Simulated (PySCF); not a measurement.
Someone meant to run CASSCF(8,7)/STO-3G run with PySCF on C$_{4}$H$_{13}$GeNO (SMILES C[N](C)[Ge]([CH3])([CH3])[OH]), singlet, at a GFN2-xTB geometry.

The PySCF input:
```python
from pyscf import gto, scf, mcscf
import numpy

mol = gto.Mole()
mol.atom = '''
    C     1.64046400    0.21157628    1.76802289
    N     1.30285226   -0.07627544    0.39224399
    C     2.28258757    0.47902424   -0.51698851
    Ge   -0.48251594   -0.07142835   -0.14326689
    C    -1.26221511    1.66250395   -0.74032406
    C    -1.53316631   -1.04970942    1.23815440
    O    -0.48074465   -1.01002926   -1.63445383
    H     0.87941881   -0.20376810    2.42403881
    H     1.72684009    1.28825486    1.96598102
    H     2.60109547   -0.25273473    2.01030776
    H     2.40415169    1.56373925   -0.39485429
    H     1.97645707    0.27564246   -1.54185261
    H     3.25438583    0.00808319   -0.34037040
    H    -1.41877058    2.33441554    0.09801410
    H    -2.21391447    1.47629720   -1.22543332
    H    -0.59991726    2.14039209   -1.45566759
    H    -0.99161569   -1.92699536    1.58004955
    H    -1.75349244   -0.42197083    2.09441141
    H    -2.47336743   -1.37306918    0.80199736
    H     0.00920926   -1.82878764   -1.59534672
'''
mol.basis = 'sto-3g'
mol.verbose = 3
mol.build()

mf = scf.RHF(mol)
mf.kernel()
mc = mcscf.CASSCF(mf, 7, 8)
mc.fix_spin_(ss=0.0)
mc.max_cycle_macro = 1
mc.kernel()
occ = numpy.linalg.eigvalsh(mc.fcisolver.make_rdm1(mc.ci, mc.ncas, mc.nelecas))[::-1]
ss = mc.fcisolver.spin_square(mc.ci, mc.ncas, mc.nelecas)[0]
print('natural occupations', occ.round(4), ' <S^2>', round(ss, 4))
```

Output, abridged:

```
converged SCF energy = -2336.59701571026
CASSCF energy = -2336.62134365021
CASCI E = -2336.62134365021  E(CI) = -12.2778466163636  S^2 = 0.0000000
natural occupations [1.9966 1.993  1.9906 1.9781 0.0231 0.0113 0.0073]  <S^2> 0.0
```

Task: Diagnose this run.

Result: max_cycle_macro is too small. The CASSCF doesn't converge: it stops after one macro iteration at -2336.62134 Eh, and the output lines shown give no warning of it. Mend: leave the default.
```diff
 mc.fix_spin_(ss=0.0)
-mc.max_cycle_macro = 1
 mc.kernel()
```
The mended run converges to -2336.63914 Eh.
